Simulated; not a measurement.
Nb27+, configuration [Ne] 3s2 3p2 (the NIST ground configuration).

Calculated with a radial shooting solver on a logarithmic mesh with Libxc functionals: scalar-relativistic Kohn-Sham, r2SCAN, spin-polarised, spherical densities, finite nucleus; open shells are filled with parallel spins first (spin-orbit coupling, left out, can overturn this in heavy ions); meta-GGA in the generalised Kohn-Sham scheme; Fermi nuclear charge, rms radius 4.324 fm.

Energy parts (eV):
part                       energy
total                  -89986.910
kinetic                 93049.409
electron-nucleus      -195832.512
Hartree                 14897.928
exchange-correlation    -2101.735

Orbitals (lengths in bohr, moments of r in powers of bohr; <r^-3> diverges for s and p1/2):
orbital,occ.,eigenvalue (eV),<r^2>,<r>,<r^-3>
1s up,1,-20185.21,0.001757,0.03609,-
1s down,1,-20180.21,0.001757,0.03608,-
2s up,1,-3925.379,0.02851,0.1557,-
2s down,1,-3923.009,0.02845,0.1556,-
2p up,3,-3652.854,0.02233,0.1355,2412
2p down,3,-3648.108,0.02231,0.1355,2408
3s up,1,-1490.688,0.1686,0.3853,-
3s down,1,-1473.219,0.1698,0.3867,-
3p up,2,-1401.291,0.1616,0.3747,567.8
3p down,0,-1383.944,0.1627,0.3759,564.5
3d up,0,-1282.111,0.1289,0.3343,84.31
3d down,0,-1268.131,0.1286,0.3337,85.24
4s up,0,-754.3906,0.6006,0.7303,-
4s down,0,-741.0912,0.5848,0.7199,-

The highest occupied level is 3p up at -1401.3 eV. For comparison, the ionisation energy in NIST's Atomic Spectra Database is 1439 eV (semi-empirical). In exact Kohn-Sham theory the highest level is minus the ionisation energy, but local and semilocal functionals leave it too shallow, through self-interaction and a potential that decays too fast; potentials with the right tail come closer. Spin moment in Bohr magnetons: 2. The spin density at the nucleus is 2.56 e/bohr^3 (1s -12.48, 2s 2.73, 3s 12.31). The electron density at the nucleus is 8.458e+04 e/bohr^3 (large components only). The density falls to 0.001 e/bohr^3 at r = 1.01 bohr. Summed over all electrons, <r^2> = 0.8560 bohr^2, which gives a Langevin (diamagnetic) susceptibility term of -0.678 x 10^-6 cm^3/mol.

Run time: the run behind this needed 0.16 s on one thread (processor not recorded).
